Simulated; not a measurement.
Born–Oppenheimer molecular dynamics of BF3H5NO (11 atoms, charge 0, multiplicity 1). It starts from a rough guess of a transition structure, not a stationary point.

Theory: UKS PBE-D4/6-31G.

* ensemble: NVE (velocity Verlet)
* time step: 0.5 fs
* steps asked: 150
* starting velocities drawn for: 300 K
* seed: 356972

Frames 5 fs apart, positions in Å, forces in eV/Å.

Velocities at 15 fs (Å/ps):

```
B -0.61 8.45 6.02
O 0.61 -4.90 13.59
F -3.17 1.32 -1.91
F 3.42 1.59 -1.76
H -4.68 22.20 -89.94
F 3.23 -7.89 -5.63
H 8.87 5.28 -6.02
N -2.59 7.29 5.08
H -40.27 -19.20 -9.70
H 18.15 -8.59 -30.41
H -14.81 -20.25 -39.39
```

```xyz
11
Properties=species:S:1:pos:R:3:forces:R:3 time_fs=15 energy_less_start_eV=-0.836 T=1014
B 0.275 -1.288 0.014 0.43 -4.50 -1.05
O 0.450 -0.278 -1.091 0.82 0.14 0.19
F -0.983 -2.125 -0.187 1.88 1.76 0.18
F 1.487 -2.231 0.072 -1.73 1.71 -0.50
H -0.455 0.927 1.116 -0.23 1.09 -1.45
F 0.220 -0.694 1.308 -0.45 1.28 0.83
H -0.062 0.977 -0.494 0.24 -0.95 -1.09
N -0.638 1.548 0.203 -1.20 1.09 1.69
H 1.367 -0.276 -1.485 -0.71 -0.39 0.29
H -1.665 1.544 -0.064 1.20 -0.25 0.35
H -0.310 2.549 0.205 -0.24 -0.99 0.56
11
Properties=species:S:1:pos:R:3:forces:R:3 time_fs=20 energy_less_start_eV=-0.793 T=975
B 0.276 -1.302 0.032 0.24 -5.05 -1.00
O 0.448 -0.297 -1.019 0.62 1.21 -0.95
F -0.987 -2.107 -0.195 1.76 1.38 0.20
F 1.494 -2.212 0.059 -1.56 1.27 -0.60
H -0.427 0.918 0.961 -0.07 0.62 0.82
F 0.233 -0.724 1.288 -0.59 1.73 1.91
H -0.020 0.920 -0.608 -0.20 -0.17 0.40
N -0.660 1.593 0.204 1.52 -1.66 -2.10
H 1.251 -0.420 -1.586 -0.46 -0.12 0.29
H -1.568 1.470 -0.186 -1.54 -0.03 0.08
H -0.337 2.538 0.111 0.30 0.81 0.95
11
Properties=species:S:1:pos:R:3:forces:R:3 time_fs=25 energy_less_start_eV=-0.911 T=1081
B 0.282 -1.418 0.031 -0.23 -0.35 0.53
O 0.453 -0.302 -0.958 0.13 0.25 -0.87
F -0.969 -2.074 -0.202 0.66 -0.14 -0.03
F 1.481 -2.179 0.040 -0.33 -0.48 -0.60
H -0.396 0.934 1.086 -0.93 1.83 -2.49
F 0.238 -0.734 1.290 -0.57 0.89 1.30
H -0.013 0.820 -0.655 0.07 0.35 0.70
N -0.669 1.625 0.163 0.85 -2.54 0.72
H 1.092 -0.575 -1.643 0.10 0.41 -0.36
H -1.639 1.422 -0.222 0.99 0.87 1.08
H -0.340 2.621 0.217 -0.74 -1.11 0.01
11
Properties=species:S:1:pos:R:3:forces:R:3 time_fs=30 energy_less_start_eV=-0.596 T=808
B 0.283 -1.540 0.041 -0.29 5.07 1.95
O 0.461 -0.302 -0.912 0.64 -0.73 -1.88
F -0.945 -2.042 -0.208 -1.52 -1.89 -0.48
F 1.466 -2.153 0.012 2.01 -2.66 -0.49
H -0.499 1.182 0.948 0.74 -2.76 3.71
F 0.237 -0.732 1.308 -0.47 -0.37 0.29
H 0.007 0.784 -0.572 0.13 0.07 -0.52
N -0.663 1.622 0.117 0.21 1.47 -1.91
H 0.902 -0.639 -1.758 -0.58 1.16 0.83
H -1.636 1.529 -0.082 -1.29 -0.12 -0.61
H -0.454 2.589 0.340 0.42 0.76 -0.89
11
Properties=species:S:1:pos:R:3:forces:R:3 time_fs=35 energy_less_start_eV=-0.314 T=570
B 0.280 -1.560 0.091 0.51 5.01 0.88
O 0.474 -0.307 -0.886 -0.18 0.85 0.07
F -0.937 -2.032 -0.221 -1.80 -2.04 -0.34
F 1.473 -2.158 -0.021 1.59 -2.55 -0.05
H -0.519 1.073 1.150 -0.09 1.19 -3.48
F 0.229 -0.734 1.330 -0.35 -0.53 0.43
H 0.051 0.756 -0.577 -0.23 -0.45 -0.28
N -0.660 1.628 0.069 -1.80 0.07 4.70
H 0.671 -0.502 -1.804 0.24 -0.12 -0.95
H -1.734 1.622 -0.026 1.54 -0.54 -0.44
H -0.486 2.650 0.279 0.58 -0.89 -0.54
11
Properties=species:S:1:pos:R:3:forces:R:3 time_fs=40 energy_less_start_eV=-0.623 T=839
B 0.287 -1.478 0.157 0.75 0.10 -1.56
O 0.488 -0.303 -0.872 0.06 1.20 -3.02
F -0.950 -2.047 -0.236 0.23 -0.59 0.41
F 1.498 -2.193 -0.054 -0.78 -0.60 0.59
H -0.523 1.120 0.818 1.64 -3.46 6.38
F 0.217 -0.742 1.359 -0.16 0.07 0.82
H 0.049 0.654 -0.640 -0.27 0.43 0.42
N -0.679 1.636 0.083 -0.75 3.76 -5.36
H 0.442 -0.354 -1.892 0.34 -0.90 1.72
H -1.656 1.609 -0.094 -1.46 -0.02 -0.66
H -0.370 2.603 0.098 0.39 0.01 0.26
11
Properties=species:S:1:pos:R:3:forces:R:3 time_fs=45 energy_less_start_eV=-0.330 T=585
B 0.310 -1.390 0.188 0.48 -3.34 -3.84
O 0.502 -0.281 -0.887 0.08 1.14 1.19
F -0.961 -2.069 -0.247 1.60 0.76 0.93
F 1.515 -2.236 -0.081 -1.88 0.95 1.13
H -0.383 0.978 1.012 -1.59 2.61 -2.56
F 0.204 -0.749 1.398 0.00 0.85 1.43
H -0.022 0.654 -0.610 -0.10 0.82 0.26
N -0.705 1.661 0.070 0.92 -2.82 1.91
H 0.292 -0.419 -1.799 0.01 -1.24 -1.70
H -1.708 1.589 -0.247 1.20 0.52 0.93
H -0.193 2.552 -0.023 -0.72 -0.26 0.32
11
Properties=species:S:1:pos:R:3:forces:R:3 time_fs=50 energy_less_start_eV=-0.553 T=779
B 0.343 -1.368 0.145 -0.18 -2.17 -0.91
O 0.514 -0.247 -0.905 -0.99 -0.97 -1.65
F -0.953 -2.082 -0.247 1.82 1.07 0.62
F 1.509 -2.268 -0.093 -1.70 1.23 0.96
H -0.525 1.265 0.886 0.52 -2.66 6.38
F 0.190 -0.747 1.452 0.34 -0.15 -0.87
H -0.123 0.813 -0.543 0.00 -0.61 -0.59
N -0.713 1.653 0.076 0.95 2.19 -5.70
H 0.205 -0.699 -1.791 0.79 1.06 1.64
H -1.651 1.672 -0.256 -1.15 0.32 0.08
H -0.140 2.476 -0.081 -0.41 0.68 0.03
11
Properties=species:S:1:pos:R:3:forces:R:3 time_fs=55 energy_less_start_eV=-0.188 T=463
B 0.372 -1.393 0.081 -1.00 -0.07 2.34
O 0.516 -0.223 -0.935 0.15 -0.57 1.39
F -0.922 -2.083 -0.239 1.51 0.87 0.14
F 1.482 -2.286 -0.094 -0.80 0.78 0.53
H -0.717 1.384 1.242 0.58 0.29 -4.31
F 0.180 -0.746 1.496 0.56 -0.77 -2.25
H -0.216 0.844 -0.565 0.28 -1.01 0.32
N -0.704 1.652 0.053 -1.78 1.14 3.72
H 0.241 -0.834 -1.617 -0.41 -0.12 -2.43
H -1.718 1.818 -0.208 1.06 -0.30 0.19
H -0.181 2.535 -0.113 -0.15 -0.24 0.38
11
Properties=species:S:1:pos:R:3:forces:R:3 time_fs=60 energy_less_start_eV=-0.239 T=507
B 0.379 -1.421 0.064 -1.33 1.02 2.94
O 0.514 -0.215 -0.959 -0.77 -2.39 -0.75
F -0.874 -2.073 -0.230 0.34 0.34 -0.20
F 1.446 -2.294 -0.088 0.47 0.09 0.26
H -0.781 1.495 0.964 0.53 -2.08 7.17
F 0.178 -0.755 1.513 0.70 -0.85 -2.81
H -0.251 0.681 -0.537 0.39 0.43 -0.14
N -0.715 1.669 0.071 -0.54 2.17 -6.09
H 0.263 -0.833 -1.756 0.35 1.85 0.67
H -1.671 1.917 -0.154 -0.99 -0.35 -0.94
H -0.236 2.562 -0.076 0.87 -0.23 -0.12
11
Properties=species:S:1:pos:R:3:forces:R:3 time_fs=65 energy_less_start_eV=-0.551 T=774
B 0.360 -1.429 0.108 -0.12 0.96 1.14
O 0.504 -0.236 -0.983 -0.28 0.29 2.16
F -0.821 -2.059 -0.222 -1.64 -0.47 -0.28
F 1.415 -2.300 -0.078 1.08 0.00 0.45
H -0.697 1.357 1.227 -0.25 1.01 -4.14
F 0.184 -0.774 1.495 0.68 -0.44 -2.26
H -0.195 0.597 -0.537 0.32 0.81 -0.42
N -0.744 1.708 0.061 -0.20 -1.23 3.59
H 0.327 -0.518 -1.887 -0.13 -0.40 -0.75
H -1.726 1.924 -0.237 0.79 -0.19 0.50
H -0.131 2.537 -0.048 -0.25 -0.35 0.02
11
Properties=species:S:1:pos:R:3:forces:R:3 time_fs=70 energy_less_start_eV=-0.486 T=713
B 0.338 -1.418 0.176 1.09 -0.60 -1.22
O 0.488 -0.254 -0.990 -0.36 2.25 -0.32
F -0.789 -2.050 -0.218 -2.92 -0.99 -0.32
F 1.396 -2.306 -0.062 1.03 0.40 0.68
H -0.662 1.345 0.921 -0.04 -2.57 5.37
F 0.199 -0.798 1.449 0.52 0.56 -0.48
H -0.069 0.667 -0.626 0.01 -0.47 -0.01
N -0.771 1.733 0.088 1.20 1.54 -5.06
H 0.396 -0.242 -2.001 0.32 -1.13 1.52
H -1.698 1.897 -0.262 -0.42 0.31 0.05
H -0.064 2.454 -0.029 -0.41 0.71 -0.23
```

Of the whole run (75 fs, mean temperature of the second half 796 K): The conserved energy stayed within 1.1 meV per atom of its start (net change 0.043 meV per atom), so the integration is sound. The kinetic energy rose, since the run started high on the potential surface and went downhill. It ends in pieces (BF3H2O + H3N), so much of that is their flight and rotation, not heat. A run of 0.075 ps of so small a system gives no equilibrium averages. The orbitals were unrestricted but ended closed-shell. Limits of this set-up: no polarisation functions.

Time of the run: 9 min on 1 thread of Arm Neoverse V2 (shared host), peak memory 0.14 GiB.
